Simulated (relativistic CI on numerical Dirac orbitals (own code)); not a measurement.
**Calculated levels, Bh⁹⁺**

Method of calculation: Dirac-Coulomb-Breit CI, KLI orbitals optimised for each configuration, QED by a radiative potential, unscaled Slater integrals (own radial code, finite nucleus).

Configurations in the expansion (outside the closed core [Xe] 4f14): 5d¹⁰5f¹²6s²6p⁶, 5d¹⁰5f¹³6s²6p⁵, 5d¹⁰5f¹²6s²6p⁵6d, 5d¹⁰5f¹¹6s²6p⁶6d, 5d¹⁰5f¹³6s6p⁶, 5d¹⁰5f¹²6s6p⁶6d, 5d¹⁰5f¹¹6s²6p⁶7s, 5d¹⁰5f¹²6s²6p⁵7s, 5d¹⁰5f¹¹6s²6p⁶5g, 5d¹⁰5f¹²6s²6p⁵6g, 5d¹⁰5f¹²6s6p⁶6f, 5d⁹5f¹³6s²6p⁶, 5d¹⁰5f¹¹6s²6p⁶7d, 5d¹⁰5f¹¹6s²6p⁶8s, 5d¹⁰5f¹²6s²6p⁵8s, 5d¹⁰5f¹³6p⁶6d, 5d¹⁰5f¹³6p⁶7s, 5d¹⁰5f¹⁴6p⁶, 5d¹⁰5f¹⁴6p⁵6d. Double excitations out of closed p, d and f shells are left out; levels of such configurations are missing from the list, as are those of other unlisted configurations, and high levels can miss mixing partners.

| No. | Configuration | Term | J | E (cm⁻¹) | % | Landé g | Lifetime (s) |
| --- | --- | --- | --- | --- | --- | --- | --- |
| 1 | 5d¹⁰5f¹³6s²6p⁵ | ³F | 4 | 0 | 76 | 1.195 |  |
| 2 | 5d¹⁰5f¹³6s²6p⁵ | ¹F | 3 | 969 | 51 | 1.117 | 8.32e+02 |
| 3 | 5d¹⁰5f¹³6s²6p⁵ | ³G | 5 | 4020 | 100 | 1.199 | 7.56e+00 |
| 4 | 5d¹⁰5f¹³6s²6p⁵ | ¹D | 2 | 19181 | 56 | 1.032 | 1.06e-01 |
| 5 | 5d¹⁰5f¹³6s²6p⁵ | ³F | 3 | 29781 | 55 | 1.013 | 1.96e-03 |
| 6 | 5d¹⁰5f¹³6s²6p⁵ | ³F | 2 | 37369 | 51 | 0.895 | 1.78e-03 |
| 7 | 5d¹⁰5f¹³6s²6p⁵ | ³G | 4 | 43199 | 46 | 1.030 | 1.28e-03 |
| 8 | 5d¹⁰5f¹³6s²6p⁵ | ³D | 1 | 46872 | 100 | 0.496 | 3.17e-03 |
| 9 | 5d¹⁰5f¹²6s²6p⁶ | ³H | 6 | 49543 | 96 | 1.159 |  |
| 10 | 5d¹⁰5f¹²6s²6p⁶ | ³F | 4 | 57155 | 58 | 1.140 | 5.26e-03 |
| 11 | 5d¹⁰5f¹²6s²6p⁶ | ¹D | 2 | 73430 | 49 | 0.993 | 1.94e-02 |
| 12 | 5d¹⁰5f¹²6s²6p⁶ | ³H | 5 | 80559 | 100 | 1.032 | 1.25e-03 |
| 13 | 5d¹⁰5f¹²6s²6p⁶ | ³F | 4 | 86752 | 34 | 1.019 | 1.65e-03 |
| 14 | 5d¹⁰5f¹²6s²6p⁶ | ³F | 3 | 88309 | 99 | 1.082 | 1.44e-03 |
| 15 | 5d¹⁰5f¹²6s²6p⁶ | ³P | 0 | 100766 | 74 |  | 9.39e-03 |
| 16 | 5d¹⁰5f¹²6s²6p⁶ | ³P | 2 | 104487 | 55 | 1.127 | 1.64e-03 |
| 17 | 5d¹⁰5f¹²6s²6p⁶ | ¹I | 6 | 110921 | 96 | 1.005 | 2.84e-03 |
| 18 | 5d¹⁰5f¹²6s²6p⁶ | ³P | 1 | 115759 | 100 | 1.499 | 1.93e-03 |
| 19 | 5d¹⁰5f¹²6s²6p⁶ | ³H | 4 | 116763 | 64 | 0.882 | 6.71e-04 |
| 20 | 5d¹⁰5f¹²6s²6p⁶ | ¹D | 2 | 134295 | 49 | 1.040 | 5.96e-04 |
| 21 | 5d¹⁰5f¹²6s²6p⁶ | ¹S | 0 | 177603 | 74 |  | 2.57e-04 |
| 22 | 5d¹⁰5f¹³6s²6p⁵ | ³D | 3 | 276713 | 58 | 1.210 | 2.15e-06 |
| 23 | 5d¹⁰5f¹³6s²6p⁵ | ³G | 4 | 282288 | 39 | 1.075 | 2.10e-06 |
| 24 | 5d¹⁰5f¹³6s²6p⁵ | ³G | 3 | 302931 | 75 | 0.820 | 2.31e-06 |
| 25 | 5d¹⁰5f¹³6s²6p⁵ | ³F | 2 | 318037 | 40 | 0.902 | 2.01e-06 |
| 26 | 5d¹⁰5f¹²6s²6p⁵6d | ⁵G° | 6 | 364894 | 68 | 1.279 | 8.92e-08 |
| 27 | 5d¹⁰5f¹²6s²6p⁵6d | ⁵D° | 4 | 372254 | 26 | 1.253 | 1.24e-07 |
| 28 | 5d¹⁰5f¹²6s²6p⁵6d | ⁵F° | 5 | 373747 | 42 | 1.273 | 5.87e-09 |
| 29 | 5d¹⁰5f¹²6s²6p⁵6d | ³I° | 6 | 378509 | 28 | 1.115 | 3.12e-08 |
| 30 | 5d¹⁰5f¹²6s²6p⁵6d | ⁵H° | 7 | 378735 | 33 | 1.174 | 1.36e-08 |
| 31 | 5d¹⁰5f¹²6s²6p⁵6d | ³F° | 3 | 381583 | 30 | 1.212 | 1.20e-08 |
| 32 | 5d¹⁰5f¹²6s²6p⁵6d | ⁵D° | 4 | 381613 | 33 | 1.296 | 5.11e-09 |
| 33 | 5d¹⁰5f¹²6s²6p⁵6d | ⁵G° | 6 | 383430 | 36 | 1.185 | 8.56e-08 |
| 34 | 5d¹⁰5f¹²6s²6p⁵6d | ⁵F° | 5 | 384108 | 26 | 1.211 | 3.69e-09 |
| 35 | 5d¹⁰5f¹²6s²6p⁵6d | ³L° | 9 | 384405 | 53 | 1.128 | 5.20e-01 |
| 36 | 5d¹⁰5f¹²6s²6p⁵6d | ³K° | 8 | 384671 | 38 | 1.113 | 3.56e-01 |
| 37 | 5d¹⁰5f¹²6s²6p⁵6d | ³H° | 4 | 385522 | 29 | 1.017 | 1.64e-08 |
| 38 | 5d¹⁰5f¹²6s²6p⁵6d | ³G° | 5 | 385532 | 31 | 1.181 | 1.19e-08 |
| 39 | 5d¹⁰5f¹²6s²6p⁵6d | ⁵H° | 7 | 385819 | 35 | 1.178 | 7.19e-08 |
| 40 | 5d¹⁰5f¹²6s²6p⁵6d | ³D° | 2 | 387940 | 31 | 1.106 | 6.17e-09 |
| 41 | 5d¹⁰5f¹²6s²6p⁵6d | ³G° | 5 | 388372 | 28 | 1.158 | 9.26e-09 |
| 42 | 5d¹⁰5f¹²6s²6p⁵6d | ³H° | 6 | 390202 | 24 | 1.152 | 4.69e-08 |
| 43 | 5d¹⁰5f¹²6s²6p⁵6d | ³F° | 3 | 390309 | 26 | 1.062 | 4.32e-09 |
| 44 | 5d¹⁰5f¹²6s²6p⁵6d | ³I° | 7 | 390498 | 30 | 1.136 | 1.84e-06 |
| 45 | 5d¹⁰5f¹²6s²6p⁵6d | ³F° | 4 | 390940 | 35 | 1.193 | 3.45e-09 |

Energies count from the lowest computed level; ° marks odd parity; lifetimes are radiative, by E1, M1, E2, M2, E3 decay to levels of this space only; some are left blank where a channel outside the calculation adds to the decay or the decay crosses a small, uncertain gap.

The mean weight of the leading LS term, summed over parents, in these 45 levels is 53 %, and that of the leading jj configuration (from the same eigenvectors) 93 %, so jj coupling describes them better and the LS labels are nominal.

At this charge transitions that keep the count of f electrons are usually good to a few per cent. Terms inside the open d or f shell come out 10 to 20 % too wide with unscaled integrals. Levels and lines within the n = 5 or 6 shells can be off by up to 10 % or somewhat more, and those that change n by about 2 %, since core polarisation is missing. Levels that differ in their count of f electrons can be misplaced by several ten thousand cm⁻¹, since the correlation energy of f electrons is missing or only estimated; rates across such gaps can be off by orders of magnitude. The computed lowest level isn't the tabulated ground level, which NIST ASD gives as 5f12 3H6; for such ions that label comes from theory and may be the wrong one.

LS names give the leading component of a level, which can be under half, so a name can repeat, a term be missing and a line seem to break the LS rules.

Timing: the run behind this needed 6.2 s of wall time on one thread of Arm Neoverse V1. The host was shared, so the time is rough.
